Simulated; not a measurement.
Neutral thorium, configuration [Rn] 6d2 7s2.

All-electron calculation, Dirac Kohn-Sham, PBE, spin-unpolarised, spherical densities, finite nucleus; open shells fill j = l - 1/2 first; Fermi nuclear charge, rms radius 5.7848 fm. Program: a radial shooting solver on a logarithmic mesh with Libxc functionals.

Energy parts (eV):
| part | energy |
|---|---|
| total | -721704.19 |
| kinetic | 872723.85 |
| electron-nucleus | -1852120.79 |
| Hartree | 270191.50 |
| exchange-correlation | -12498.75 |

Orbitals (lengths in bohr, moments of r in powers of bohr; r(90%) holds 90 % of the orbital's charge):
orbital	occ.	eigenvalue (eV)	r(90%)
1s1/2	2	-109663.9	0.0261
2s1/2	2	-20314.83	0.0924
2p1/2	2	-19592.83	0.0801
2p3/2	4	-16160.28	0.0933
3s1/2	2	-5090.317	0.225
3p1/2	2	-4758.250	0.216
3p3/2	4	-3972.117	0.241
3d3/2	4	-3435.236	0.216
3d5/2	6	-3273.880	0.223
4s1/2	2	-1279.209	0.475
4p1/2	2	-1129.862	0.479
4p3/2	4	-927.2691	0.529
4d3/2	4	-686.3458	0.540
4d5/2	6	-648.8632	0.556
4f5/2	6	-332.8963	0.572
4f7/2	8	-323.3410	0.580
5s1/2	2	-281.2454	0.987
5p1/2	2	-224.2851	1.04
5p3/2	4	-177.8907	1.15
5d3/2	4	-94.2043	1.33
5d5/2	6	-87.3720	1.37
6s1/2	2	-45.2980	2.18
6p1/2	2	-28.8975	2.47
6p3/2	4	-21.0981	2.81
6d3/2	2	-3.2631	4.79
6d5/2	0	-2.7530	5.09
7s1/2	2	-4.3263	5.97
7p1/2	0	-1.6590	8.05
7p3/2	0	-1.0812	9.42

The highest occupied level is 6d3/2 at -3.263 eV. Summed over all electrons, <r^2> = 109.8 bohr^2, which gives a Langevin (diamagnetic) susceptibility term of -87 x 10^-6 cm^3/mol. For comparison, the ionisation energy in NIST's Atomic Spectra Database is 6.307 eV (measured). In exact Kohn-Sham theory the highest level is minus the ionisation energy, but local and semilocal functionals leave it too shallow, through self-interaction and a potential that decays too fast; potentials with the right tail come closer. The density falls to 0.001 e/bohr^3 at r = 5.46 bohr. The electron density at the nucleus is 5.217e+06 e/bohr^3.

Beside tabulated values, note that spin-unpolarised runs miss the spin-polarisation part of the exchange energy of open shells.

Time and hardware: the calculation behind this took 0.24 s on one thread (processor not recorded).
